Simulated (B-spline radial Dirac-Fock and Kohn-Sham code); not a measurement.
# Am⁴⁺: photoemission with 3780 eV photons

System: americium as Am⁴⁺, [Rn] 5f5.

Method: the independent-particle Dirac-Slater model, thresholds from Dirac-Fock. Computed with a B-spline atomic structure program. The asymmetry parameter β is from the dipole term alone. Kinetic energies are from the vacuum level. Open shells are spread statistically over j, without multiplet splitting.

```tsv
subshell	electrons	binding (eV)	kinetic (eV)	σ (kb)	β
4s	2	1680.5	2099.5	8.53	1.68
4p1/2	2	1502.0	2278.0	10.4	1.57
4p3/2	4	1224.0	2556.0	28.4	1.52
4d3/2	4	940.6	2839.4	33.4	1.30
4d5/2	6	890.0	2890.0	?	?
4f5/2	6	515.2	3264.8	20.4	1.07
4f7/2	8	502.1	3277.9	25.2	1.05
5s	2	424.9	3355.1	2.56	1.72
5p1/2	2	351.8	3428.2	2.93	1.69
5p3/2	4	284.2	3495.8	7.22	1.63
5d3/2	4	173.9	3606.1	6.63	1.40
5d5/2	6	163.6	3616.4	9.01	1.42
5f5/2	2.14	50.48	3729.5	0.822	1.09
5f7/2	2.86	49.19	3730.8	1.00	1.06
6s	2	101.6	3678.4	0.572	1.73
6p1/2	2	76.97	3703.0	0.581	1.71
6p3/2	4	64.16	3715.8	1.34	1.65
```

**Question.** What are σ and β for 4d5/2?

**Answer.** σ = 46.1 kb, the largest of all subshells and 22 % of the total, and β = 1.36.
